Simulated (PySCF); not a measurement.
# Spinor energies of At⁶¹⁺ (astatine, charge +61)

Start: [Ar] 3d6; 3d3/2 filled at m_j = -3/2, -1/2, +1/2, +3/2; 3d5/2 filled at m_j = +3/2, +5/2. Calculated with PySCF 2.14 in an uncontracted even-tempered set (15 s from 19 bohr⁻², ratio 2.8; 13 p from 25 bohr⁻², ratio 2.8; 8 d from 25 bohr⁻², ratio 2.8; 3 f from 85 bohr⁻², ratio 3): generalised Hartree-Fock with the X2C-1e Hamiltonian and a Gaussian nucleus; one run each with spin-orbit coupling (SO) switched off, then screened by Boettger's factors.

```json
{"spinor shell": "1s1/2", "electrons": "2", "ε, spin-free (eV)": "-100501.6", "ε, screened SO (eV)": "-100448.0", "weight of nominal j (screened SO)": "1.000", "rms radius, screened SO (bohr)": "0.0172"}
{"spinor shell": "2s1/2", "electrons": "2", "ε, spin-free (eV)": "-21718.5", "ε, screened SO (eV)": "-21698.6", "weight of nominal j (screened SO)": "1.000", "rms radius, screened SO (bohr)": "0.0691"}
{"spinor shell": "2p1/2", "electrons": "2", "ε, spin-free (eV)": "-19122.7", "ε, screened SO (eV)": "-21037.3", "weight of nominal j (screened SO)": "1.000", "rms radius, screened SO (bohr)": "0.0583"}
{"spinor shell": "2p3/2", "electrons": "4", "ε, spin-free (eV)": "-19122.7", "ε, screened SO (eV)": "-18391.9", "weight of nominal j (screened SO)": "1.000", "rms radius, screened SO (bohr)": "0.0667"}
{"spinor shell": "3s1/2", "electrons": "2", "ε, spin-free (eV)": "-8086.3", "ε, screened SO (eV)": "-8080.0", "weight of nominal j (screened SO)": "1.000", "rms radius, screened SO (bohr)": "0.172"}
{"spinor shell": "3p1/2", "electrons": "2", "ε, spin-free (eV)": "-7322.0", "ε, screened SO (eV)": "-7811.0", "weight of nominal j (screened SO)": "1.000", "rms radius, screened SO (bohr)": "0.163"}
{"spinor shell": "3p3/2", "electrons": "4", "ε, spin-free (eV)": "-7322.0", "ε, screened SO (eV)": "-7130.2", "weight of nominal j (screened SO)": "1.000", "rms radius, screened SO (bohr)": "0.179"}
{"spinor shell": "3d3/2", "electrons": "4", "ε, spin-free (eV)": "-6677.6", "ε, screened SO (eV)": "-6749.9", "weight of nominal j (screened SO)": "0.997", "rms radius, screened SO (bohr)": "0.153"}
{"spinor shell": "3d5/2", "electrons": "2", "ε, spin-free (eV)": "-6677.6", "ε, screened SO (eV)": "-6610.5", "weight of nominal j (screened SO)": "0.997", "rms radius, screened SO (bohr)": "0.157"}
```

```
   quantity     spin-free   screened SO
E (hartree)  -19265.59401  -19319.41770
        M_J             4             4
       ⟨J²⟩        20.000        20.003
       ⟨L²⟩         6.000        13.577
       ⟨S²⟩         6.000         2.760
```

Each row is a mean over spinors that exchange with the open shell spreads, by up to 45.620 eV (3p3/2).

Breit and QED terms are absent; they matter most for the inner s and p1/2 levels.

Densities and radii are taken from the X2C orbitals without a picture-change correction, which distorts them close to the nucleus.

Without spin-orbit coupling the j labels of p, d and f shells carry no meaning; the spin-free column gives the mean over the occupied spinors of each nl shell.

Of two timed runs behind this, the shorter needed 4.6 s of wall time and the longer 13 s, on one thread of AMD EPYC 7B13. The hosts were shared, so the times are rough. Work shared with other runs, such as the integrals, isn't counted.
